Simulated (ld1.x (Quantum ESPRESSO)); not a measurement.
## Building the TM potential for Pm (PBEsol, scalar-relativistic).

| Property | Result |
| --- | --- |
| Element | Pm |
| Generator | ld1.x (Quantum ESPRESSO) 7.5 |
| Type | norm-conserving Troullier–Martins (Kleinman–Bylander form) |
| Functional | PBEsol |
| Relativity | scalar-relativistic |
| Frozen core | [Kr] 4d10 |
| Valence charge | 15 |
| Reference configuration | 4f5 5s2 5p6 5d0 6s0 6p0 (charge +2) |
| Partial waves | 5s (bound): rc 2.10 bohr; 5p (bound): rc 2.05 bohr; 5d (bound, empty): rc 2.30 bohr; 4f (bound): rc 1.35 bohr |
| Local potential | all-electron potential smoothed inside 1.65 bohr (lloc = -1) |
| Core correction | none |

(1) Estimate the cutoffs (Ry, on a coarse ladder) from which the occupation-weighted sum of valence levels, in a spherical-Bessel basis at the reference potential, stays within 10 and 1 mRy of its value at 400 Ry.

(2) Does the potential have ghost states?

(3) Which valence shell sets the plane-wave cutoff?

## Answers

(1) 200 Ry and 300 Ry.

(2) Ghost state, extra bound levels that the all-electron valence spectrum of the same l lacks: s at -21.4 eV. A true bound ghost makes a file unfit for plane-wave use.

(3) 4f: its level needs 200 Ry to come within 1 mRy, against 40 Ry for 5s.

Its largest configuration-test error is +1200 meV (4f3 5s2 5p6 5d0 6s0 6p0), which is poor. 5 of 7 tests not solved or not reliable. Not counted: 4f5 5s2 5p6 5d0 6s2 6p0 (an occupied level unbound or not found, printed error -9.6 eV); 4f5 5s2 5p6 5d0.5 6s1.5 6p0 (an occupied level unbound or not found, printed error -5.1 eV); 4f5 5s2 5p6 5d0 6s1 6p0 (an occupied level unbound or not found, printed error -2.5 eV); 2 more.

Timing: the calculation behind this took 13 s (wall time) on one thread (processor not recorded).
